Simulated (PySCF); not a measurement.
Radial density of Md(61+) (mendelevium, charge +61)

TPSS, [Kr] 4d4, high-spin 5D determinant. Calculation: PySCF 2.14, in an even-tempered Gaussian basis (18 s from 9.8 bohr⁻², ratio 2.5; 14 p from 13 bohr⁻², ratio 2.5; 8 d from 13 bohr⁻², ratio 2.5; 4 f from 54 bohr⁻², ratio 2.7; 3 g from 81 bohr⁻², ratio 2.7); scalar relativity by spin-free X2C-1e.

```json
{"r (bohr)": "0.0109", "4πr²ρ (e/bohr)": "140.1", "4πr²(ρα − ρβ)": "0.0105"}
{"r (bohr)": "0.0183", "4πr²ρ (e/bohr)": "138.8", "4πr²(ρα − ρβ)": "0.1361"}
{"r (bohr)": "0.0308", "4πr²ρ (e/bohr)": "197.6", "4πr²(ρα − ρβ)": "1.1366"}
{"r (bohr)": "0.0517", "4πr²ρ (e/bohr)": "169.6", "4πr²(ρα − ρβ)": "5.3383"}
{"r (bohr)": "0.0870", "4πr²ρ (e/bohr)": "175.0", "4πr²(ρα − ρβ)": "7.8054"}
{"r (bohr)": "0.146", "4πr²ρ (e/bohr)": "122.0", "4πr²(ρα − ρβ)": "0.0762"}
{"r (bohr)": "0.246", "4πr²ρ (e/bohr)": "69.96", "4πr²(ρα − ρβ)": "19.2363"}
{"r (bohr)": "0.414", "4πr²ρ (e/bohr)": "14.30", "4πr²(ρα − ρβ)": "4.8715"}
{"r (bohr)": "0.697", "4πr²ρ (e/bohr)": "0.04272", "4πr²(ρα − ρβ)": "0.0210"}
```

Densities and radii are taken from the X2C orbitals without a picture-change correction, which distorts them close to the nucleus.

Spin-orbit coupling is strong in this species (close to jj coupling), so the high-spin LS determinant is a model state, not a physical level.
